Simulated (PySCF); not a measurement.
**Heavy-atom effects in `CC[Te]CC`, C₄H₁₀Te**

Molfile (atoms numbered from 1):
```
C4H10Te
     RDKit          3D

 15 14  0  0  0  0  0  0  0  0999 V2000
   -1.9306   -0.2513    0.2068 C   0  0  0  0  0  0  0  0  0  0  0  0
   -1.3504    0.8137   -0.6998 C   0  0  0  0  0  0  0  0  0  0  0  0
   -0.0045    0.0623   -2.2249 Te  0  0  0  0  0  2  0  0  0  0  0  0
    1.4147   -0.7836   -0.8203 C   0  0  0  0  0  0  0  0  0  0  0  0
    2.0572    0.2271    0.1063 C   0  0  0  0  0  0  0  0  0  0  0  0
   -2.6319    0.1958    0.9317 H   0  0  0  0  0  0  0  0  0  0  0  0
   -2.4747   -1.0168   -0.3662 H   0  0  0  0  0  0  0  0  0  0  0  0
   -1.1480   -0.7647    0.7873 H   0  0  0  0  0  0  0  0  0  0  0  0
   -0.8011    1.5826   -0.1370 H   0  0  0  0  0  0  0  0  0  0  0  0
   -2.1346    1.3328   -1.2722 H   0  0  0  0  0  0  0  0  0  0  0  0
    2.1593   -1.2785   -1.4631 H   0  0  0  0  0  0  0  0  0  0  0  0
    0.8887   -1.5765   -0.2688 H   0  0  0  0  0  0  0  0  0  0  0  0
    2.7611   -0.2699    0.7957 H   0  0  0  0  0  0  0  0  0  0  0  0
    2.6132    0.9926   -0.4551 H   0  0  0  0  0  0  0  0  0  0  0  0
    1.3101    0.7472    0.7255 H   0  0  0  0  0  0  0  0  0  0  0  0
  1  2  1  0
  2  3  1  0
  3  4  1  0
  4  5  1  0
  1  6  1  0
  1  7  1  0
  1  8  1  0
  2  9  1  0
  2 10  1  0
  4 11  1  0
  4 12  1  0
  5 13  1  0
  5 14  1  0
  5 15  1  0
M  END
```

Method: GIAO shieldings at PBE/pcSseg-1 (x2c-TZVPall-2c with s functions decontracted on Te), no solvent, Gaussian nuclear model, structure from PBE0-D3(BJ)/def2-SVP; PySCF 2.14.0.

Equivalent atoms are averaged.

Isotropic shieldings, spin-free X2C:
```tsv
atoms	σ (ppm)
Te3	2205
C1/C5	162.5
C2/C4	162.3
H6/H7/H8/H13/H14/H15	29.79
H9/H10/H11/H12	28.94
```

(1) Give the shieldings of the two-component calculation and the changes.

(2) How much does spin–orbit coupling lower the total energy, and what happens to the HOMO–LUMO gap?

## Answers

(1) 
```json
{"atoms": "Te3", "place against the nearest atom past Zn": "itself", "spin change": "+1123", "σ, full (ppm)": "3328"}
{"atoms": "C1/C5", "place against the nearest atom past Zn": "2 bonds away", "spin change": "-0.6", "σ, full (ppm)": "162.0"}
{"atoms": "C2/C4", "place against the nearest atom past Zn": "bonded", "spin change": "+24.3", "σ, full (ppm)": "186.6"}
{"atoms": "H6/H7/H8/H13/H14/H15", "place against the nearest atom past Zn": "3 bonds away", "spin change": "-0.25", "σ, full (ppm)": "29.54"}
{"atoms": "H9/H10/H11/H12", "place against the nearest atom past Zn": "2 bonds away", "spin change": "-0.52", "σ, full (ppm)": "28.42"}
```

Spin change: spin–orbit X2C less spin-free X2C; at a heavy nucleus it also holds the spin-dependent field terms, which shield all compounds of the element alike (a few ppm at F already). Among H and C the largest spin change is at C2/C4 (bonded): shielded by 24.3 ppm, so its chemical shift falls against a spin-free estimate.

(2) With screened-nuclear spin–orbit coupling the energy falls by 29.4 eV, nearly all of it in the cores of the heavy atoms; the gap goes from 3.55 to 3.54 eV.

Cost: of two timed runs behind this (inputs of 15 atoms), the shorter needed 22 s of wall time and the longer 53 s, on one thread of AMD EPYC 7R43. The hosts were shared with other jobs.
